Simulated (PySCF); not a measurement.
**A survey of 29Si NMR shifts**

[PySCF: structure optimised with GFN2-xTB; shielding tensors at PBE0/pcSseg-1 (GIAO); single conformer; equivalent nuclei averaged; no solvent model; non-relativistic Hamiltonian]

Shieldings were converted by a linear fit to measured shifts: 29Si: δ = 279.94 − 0.822σ (rms 8.9 ppm, 72 shifts, 25.8 ppm with the 6 outliers that the fit left out vs TMS, solution or neat liquid). A few per cent of atoms miss by over 2 rms, more outside the fitted compound classes.

Give the 29Si shifts of `F[SiH2][SiH2]C1=C(Cl)CC1`, `C=C[Si@@]1(Cl)O[Si@H](C)[SiH2][SiH2]1`, `CC(=S)C1=C[SiH2]C=C[SiH2]1`, `C=C[Si@@H](Cl)/C(F)=C\[SiH3]`, `C=C[Si@@]1(Cl)C[SiH2][C@H]1F`, `[SiH3]N[SiH2]c1ccccn1`, `FC1=C(Cl)C[SiH2][SiH2]C1`.

Results:


```
                                                              compound                                                environment  δ (ppm)
              [F:1][SiH2:2][SiH2:3][C:4]1=[C:5]([Cl:6])[CH2:7][CH2:8]1                          Si2: silicon bonded to F, Si, 2 H     -3.3
              [F:1][SiH2:2][SiH2:3][C:4]1=[C:5]([Cl:6])[CH2:7][CH2:8]1                          Si3: silicon bonded to C, Si, 2 H    -87.4
[CH2:1]=[CH:2][Si@@:3]1([Cl:4])[O:5][Si@H:6]([CH3:7])[SiH2:8][SiH2:9]1  Si3: silicon bonded to C, Cl, O, Si, in a 5-membered ring      2.2
[CH2:1]=[CH:2][Si@@:3]1([Cl:4])[O:5][Si@H:6]([CH3:7])[SiH2:8][SiH2:9]1   Si6: silicon bonded to C, O, Si, H, in a 5-membered ring     -5.5
[CH2:1]=[CH:2][Si@@:3]1([Cl:4])[O:5][Si@H:6]([CH3:7])[SiH2:8][SiH2:9]1     Si8: silicon bonded to 2 Si, 2 H, in a 5-membered ring   -106.0
[CH2:1]=[CH:2][Si@@:3]1([Cl:4])[O:5][Si@H:6]([CH3:7])[SiH2:8][SiH2:9]1     Si9: silicon bonded to 2 Si, 2 H, in a 5-membered ring   -106.2
       [CH3:1][C:2](=[S:3])[C:4]1=[CH:5][SiH2:6][CH:7]=[CH:8][SiH2:9]1      Si6: silicon bonded to 2 C, 2 H, in a 6-membered ring    -63.6
       [CH3:1][C:2](=[S:3])[C:4]1=[CH:5][SiH2:6][CH:7]=[CH:8][SiH2:9]1      Si9: silicon bonded to 2 C, 2 H, in a 6-membered ring    -75.5
          [CH2:1]=[CH:2][Si@@H:3]([Cl:4])/[C:5]([F:6])=[CH:7]\[SiH3:8]                          Si3: silicon bonded to 2 C, Cl, H    -24.9
          [CH2:1]=[CH:2][Si@@H:3]([Cl:4])/[C:5]([F:6])=[CH:7]\[SiH3:8]                              Si8: silicon bonded to C, 3 H    -78.0
           [CH2:1]=[CH:2][Si@@:3]1([Cl:4])[CH2:5][SiH2:6][C@H:7]1[F:8]       Si3: silicon bonded to 3 C, Cl, in a 4-membered ring     11.6
           [CH2:1]=[CH:2][Si@@:3]1([Cl:4])[CH2:5][SiH2:6][C@H:7]1[F:8]      Si6: silicon bonded to 2 C, 2 H, in a 4-membered ring    -44.7
            [SiH3:1][NH:2][SiH2:3][c:4]1[cH:5][cH:6][cH:7][cH:8][n:9]1                           Si3: silicon bonded to C, N, 2 H    -45.4
            [SiH3:1][NH:2][SiH2:3][c:4]1[cH:5][cH:6][cH:7][cH:8][n:9]1                              Si1: silicon bonded to N, 3 H    -54.6
              [F:1][C:2]1=[C:3]([Cl:4])[CH2:5][SiH2:6][SiH2:7][CH2:8]1    Si7: silicon bonded to C, Si, 2 H, in a 6-membered ring    -70.2
              [F:1][C:2]1=[C:3]([Cl:4])[CH2:5][SiH2:6][SiH2:7][CH2:8]1    Si6: silicon bonded to C, Si, 2 H, in a 6-membered ring    -71.6
```

Run times: 7 timed runs behind this (PBE0/pcSseg-1 NMR shielding; inputs of 16 to 20 atoms) needed 54 s to 1.7 min of wall time each (median 61 s), on one thread of various Arm Neoverse processors. The hosts were shared, so the times are rough.
